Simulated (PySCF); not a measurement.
C₄H₆S. Atoms are numbered in the order given.

```xyz
11

C     -0.0825    -2.0986     0.0000
C      0.1029    -0.7782     0.0000
C      1.3450     0.0929     0.0000
C      0.5905     1.4448     0.0000
S     -1.0538     0.5836     0.0000
H      0.7772    -2.7743     0.0000
H     -1.0814    -2.5409     0.0000
H      1.9765    -0.0565    -0.8905
H      1.9765    -0.0565     0.8905
H      0.7383     2.0621    -0.8969
H      0.7383     2.0621     0.8969
```
Charge 0, spin multiplicity 1.

The structure is a stationary point at B3LYP-D3(BJ)/def2-SVP.

Method: PBE/def2-TZVP run with PySCF.

Atomic charges (e):

```csv
atom,IAO,meta-Löwdin,Löwdin
C1,-0.39,-0.34,-0.26
C2,-0.07,-0.04,-0.41
C3,-0.28,-0.22,-0.25
C4,-0.33,-0.25,-0.39
S5,0.13,0.08,0.53
H6,0.16,0.13,0.13
H7,0.16,0.13,0.13
H8,0.16,0.13,0.14
H9,0.16,0.13,0.14
H10,0.15,0.13,0.12
H11,0.15,0.13,0.12
```

Computed Mayer and Wiberg (Löwdin basis) orders of the bonds:
| bond | Mayer | Wiberg |
|---|---|---|
| C1–C2 | 1.80 | 2.11 |
| C2–C3 | 1.00 | 1.18 |
| C3–C4 | 1.05 | 1.22 |
| C2–S5 | 1.15 | 1.43 |
| C4–S5 | 1.07 | 1.32 |
| C1–H6 | 0.95 | 0.88 |
| C1–H7 | 0.94 | 0.89 |
| C3–H8 | 0.93 | 0.85 |
| C3–H9 | 0.93 | 0.85 |
| C4–H10 | 0.95 | 0.90 |
| C4–H11 | 0.95 | 0.90 |
